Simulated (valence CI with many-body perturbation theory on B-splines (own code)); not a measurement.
E1 transitions of Fr LXXXII

Method: valence CI with perturbative core correlation (CI+MBPT): four valence electrons over a frozen Dirac-Fock core [He], radial functions for each j: 11 s, 11 p, 10 d, 8 f, 5 g, 2 h, with the one-electron correlation potential Σ1 (screened to all orders), the two-electron term Σ2, the three-electron term Σ3, Breit, model QED; selected single and double excitations, second order for the rest, scaled by the run's own slope (own B-spline code, finite nucleus).

The last digits are not significant, and no measured levels were compared; by estimate large intervals hold to a few tenths of a per cent, small ones and those within an open d or f shell to about a per cent. Among the levels kept, up to 1100 cm⁻¹ of a level comes from second order outside the variational space, and about a tenth of that is noise between levels of different J, which matters for small intervals.

Lines 151 to 200 of 581 in falling wavelength, among levels below 22346 eV, chosen from the strongest by gf and those to the six lowest levels. Wavelengths and rates use the calculated energies. Electric multipoles are in the length gauge, E1 and E2 with the static RPA response of the core. Weak lines are less certain than strong ones. Lines between different terms over intervals too small for the method are left out, as are lines whose strength nearly cancels. The highest levels of a list are the least certain.

Levels are named by their leading jj configuration (3d3/2^4 stands for four electrons in 3d with j = 3/2), which in mixed levels can hold well under half, so a name can repeat and another be missing. Letters in brackets count levels of one name in rising energy.

```
λ vac (nm)                           Upper                        Lower   A (s⁻¹)  S (a.u.) with core polarisation  S without
     1.191  (2s 2p1/2 2p3/2 3p3/2) J=2 [b]      (2s 2p1/2 2p3/2 3s) J=3  1.36e+12                         5.66e-03   5.66e-03
     1.191          (2s^2 2p1/2 3p3/2) J=1          (2s^2 2p1/2 3s) J=0  5.38e+12                         1.34e-02   1.34e-02
     1.190          (2s^2 2p3/2 3d5/2) J=4      (2s 2p1/2 2p3/2 3s) J=3  2.10e+12                         1.57e-02   1.57e-02
     1.189  (2s 2p1/2 2p3/2 3p3/2) J=0 [b]  (2s 2p1/2 2p3/2 3s) J=1 [b]  6.06e+12                         5.03e-03   5.03e-03
     1.186          (2s 2p1/2^2 3p3/2) J=2          (2s 2p1/2^2 3s) J=1  7.36e+12                         3.03e-02   3.03e-02
     1.185  (2s 2p1/2 2p3/2 3p3/2) J=2 [d]  (2s 2p1/2 2p3/2 3s) J=1 [b]  4.67e+12                         1.91e-02   1.91e-02
     1.182          (2s^2 2p3/2 3p3/2) J=2          (2s^2 2p3/2 3s) J=1  4.21e+12                         1.72e-02   1.72e-02
     1.182  (2s 2p1/2 2p3/2 3p3/2) J=1 [c]      (2s 2p1/2 2p3/2 3s) J=0  3.73e+12                         9.13e-03   9.13e-03
     1.181          (2s 2p1/2^2 3p3/2) J=1          (2s 2p1/2^2 3s) J=1  2.81e+12                         6.85e-03   6.85e-03
     1.177       (2p1/2^2 2p3/2 3p3/2) J=2       (2p1/2^2 2p3/2 3s) J=2  3.86e+12                         1.55e-02   1.55e-02
     1.176  (2s 2p1/2 2p3/2 3p3/2) J=3 [b]      (2s 2p1/2 2p3/2 3s) J=3  3.69e+12                         2.07e-02   2.07e-02
     1.175  (2s 2p1/2 2p3/2 3p3/2) J=2 [a]  (2s 2p1/2 2p3/2 3s) J=2 [a]  3.24e+12                         1.30e-02   1.30e-02
     1.173  (2s 2p1/2 2p3/2 3p3/2) J=1 [d]  (2s 2p1/2 2p3/2 3s) J=1 [b]  5.03e+12                         1.20e-02   1.20e-02
     1.173  (2s 2p1/2 2p3/2 3p3/2) J=1 [d]      (2s 2p1/2 2p3/2 3s) J=0  1.28e+12                         3.04e-03   3.05e-03
     1.170          (2s^2 2p3/2 3p3/2) J=2          (2s^2 2p3/2 3s) J=2  4.18e+12                         1.65e-02   1.65e-02
     1.158          (2s^2 2p3/2 3d5/2) J=3      (2s 2p1/2 2p3/2 3s) J=3  8.55e+11                         4.58e-03   4.58e-03
     1.154       (2p1/2^2 2p3/2 3p3/2) J=0       (2p1/2^2 2p3/2 3s) J=1  8.66e+12                         6.58e-03   6.58e-03
     1.145  (2s 2p1/2 2p3/2 3p3/2) J=2 [b]  (2s 2p1/2 2p3/2 3s) J=2 [a]  1.01e+12                         3.75e-03   3.75e-03
     1.145          (2s^2 2p3/2 3p3/2) J=0          (2s^2 2p3/2 3s) J=1  9.25e+12                         6.85e-03   6.85e-03
     1.130  (2s 2p1/2 2p3/2 3p3/2) J=3 [c]  (2s 2p1/2 2p3/2 3s) J=2 [b]  1.00e+12                         5.01e-03   5.01e-03
     1.098  (2s 2p1/2 2p3/2 3p3/2) J=1 [d]  (2s 2p1/2 2p3/2 3s) J=2 [b]  1.54e+12                         3.01e-03   3.01e-03
    0.4800              (2s^2 2p3/2^2) J=2       (2s 2p1/2^2 2p3/2) J=1  1.65e+11                         4.50e-05   4.51e-05
    0.4656              (2s^2 2p3/2^2) J=0       (2s 2p1/2^2 2p3/2) J=1  3.74e+11                         1.86e-05   1.86e-05
    0.4604              (2s^2 2p3/2^2) J=2       (2s 2p1/2^2 2p3/2) J=2  1.83e+11                         4.42e-05   4.42e-05
    0.3664      (2s 2p1/2 2p3/2^2) J=2 [a]       (2s^2 2p1/2 2p3/2) J=2  1.92e+11                         2.33e-05   2.33e-05
    0.3657             (2s 2p3/2^2 3s) J=3          (2s^2 2p3/2 3s) J=2  1.52e+13                         2.57e-03   2.57e-03
    0.3649          (2s 2p3/2^2 3p1/2) J=3       (2s^2 2p3/2 3p1/2) J=2  1.46e+13                         2.46e-03   2.46e-03
    0.3648      (2s 2p3/2^2 3p1/2) J=2 [a]       (2s^2 2p3/2 3p1/2) J=1  1.31e+13                         1.57e-03   1.57e-03
    0.3646      (2s 2p1/2 2p3/2^2) J=2 [a]       (2s^2 2p1/2 2p3/2) J=1  1.55e+13                         1.85e-03   1.86e-03
    0.3630         (2s 2p3/2^2 3s) J=2 [a]          (2s^2 2p3/2 3s) J=1  9.16e+12                         1.08e-03   1.08e-03
    0.3617         (2s 2p3/2^2 3s) J=2 [a]          (2s^2 2p3/2 3s) J=2  7.94e+12                         9.27e-04   9.28e-04
    0.3615          (2s 2p1/2 2p3/2^2) J=3       (2s^2 2p1/2 2p3/2) J=2  1.50e+13                         2.44e-03   2.45e-03
    0.3567             (2p1/2 2p3/2^3) J=1   (2s 2p1/2 2p3/2^2) J=1 [b]  1.63e+13                         1.10e-03   1.10e-03
    0.3567                (2s 2p3/2^3) J=2           (2s^2 2p3/2^2) J=2  4.84e+13                         5.41e-03   5.42e-03
    0.3561           (2p1/2^2 2p3/2^2) J=2       (2s 2p1/2^2 2p3/2) J=1  4.59e+13                         5.11e-03   5.12e-03
    0.3560             (2p1/2 2p3/2^3) J=1   (2s 2p1/2 2p3/2^2) J=2 [b]  1.34e+13                         8.94e-04   8.95e-04
    0.3554             (2p1/2 2p3/2^3) J=1   (2s 2p1/2 2p3/2^2) J=1 [a]  7.14e+13                         4.75e-03   4.75e-03
    0.3549             (2p1/2 2p3/2^3) J=2   (2s 2p1/2 2p3/2^2) J=1 [b]  1.83e+13                         2.02e-03   2.02e-03
    0.3542             (2p1/2 2p3/2^3) J=2   (2s 2p1/2 2p3/2^2) J=2 [b]  8.85e+13                         9.71e-03   9.72e-03
    0.3542          (2p1/2^2 2p3/2 3s) J=1          (2s 2p1/2^2 3s) J=0  3.33e+13                         2.19e-03   2.19e-03
    0.3541  (2s 2p1/2 2p3/2 3p3/2) J=2 [c]       (2s^2 2p1/2 3p3/2) J=1  5.91e+13                         6.48e-03   6.49e-03
    0.3540  (2s 2p1/2 2p3/2 3d5/2) J=3 [c]       (2s^2 2p1/2 3d5/2) J=2  5.54e+13                         8.49e-03   8.50e-03
    0.3540  (2s 2p1/2 2p3/2 3d5/2) J=4 [c]       (2s^2 2p1/2 3d5/2) J=3  5.47e+13                         1.08e-02   1.08e-02
    0.3538       (2p1/2^2 2p3/2 3p3/2) J=1       (2s 2p1/2^2 3p3/2) J=1  4.00e+13                         2.63e-03   2.63e-03
    0.3537                (2s 2p3/2^3) J=1           (2s^2 2p3/2^2) J=0  3.14e+13                         2.06e-03   2.06e-03
    0.3537  (2s 2p1/2 2p3/2 3p3/2) J=3 [c]       (2s^2 2p1/2 3p3/2) J=2  5.85e+13                         8.95e-03   8.96e-03
    0.3537                   (2p3/2^4) J=0             (2s 2p3/2^3) J=1  1.96e+14                         4.28e-03   4.29e-03
    0.3536       (2p1/2^2 2p3/2 3d5/2) J=2       (2s 2p1/2^2 3d5/2) J=2  3.57e+13                         3.89e-03   3.89e-03
    0.3536             (2p1/2 2p3/2^3) J=2   (2s 2p1/2 2p3/2^2) J=1 [a]  1.34e+13                         1.46e-03   1.47e-03
    0.3533       (2p1/2^2 2p3/2 3p3/2) J=3       (2s 2p1/2^2 3p3/2) J=2  4.69e+13                         7.14e-03   7.15e-03
```

The run behind this took 1.8 min of wall time on one thread of Arm Neoverse V1. The host was shared, so the time is rough.
